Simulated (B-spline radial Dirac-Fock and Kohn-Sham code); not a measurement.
# Magnetic form factor of the 5d shell of Pu²⁰⁺

System: Pu²⁰⁺, 1s2 2s2 2p6 3s2 3p6 3d10 4s2 4p6 4d10 4f14 5s2 5p6 5d6.

Level of theory: relativistic Hartree-Fock (Dirac-Fock) wave functions, averaged over the configuration; a radial atomic solver. ⟨j_K⟩ is the integral of the 5d radial density with the spherical Bessel function j_K(4πsr), s = sin θ/λ.

```csv
s (Å⁻¹),⟨j0⟩,⟨j2⟩,⟨j4⟩
0,1.0000,0.0000,0.0000
0.03,0.9957,0.0017,0.0000
0.04,0.9923,0.0031,0.0000
0.06,0.9827,0.0069,0.0000
0.07,0.9766,0.0093,0.0000
0.09,0.9615,0.0153,0.0001
0.12,0.9325,0.0267,0.0003
0.15,0.8962,0.0407,0.0006
0.2,0.8218,0.0688,0.0018
0.26,0.7149,0.1073,0.0049
0.33,0.5763,0.1533,0.0114
0.42,0.3961,0.2040,0.0256
0.55,0.1748,0.2422,0.0563
0.7,0.0185,0.2255,0.0969
0.91,-0.0348,0.1332,0.1325
1.17,0.0154,0.0253,0.1159
1.51,0.0518,-0.0105,0.0456
```

Radial moments of the shell: ⟨r²⟩ = 0.6551, ⟨r⁴⟩ = 0.6035, ⟨r⁶⟩ = 0.7222 in powers of bohr.

Values without a named source are computed, but for edge energies of neutral atoms, which are taken from tables.
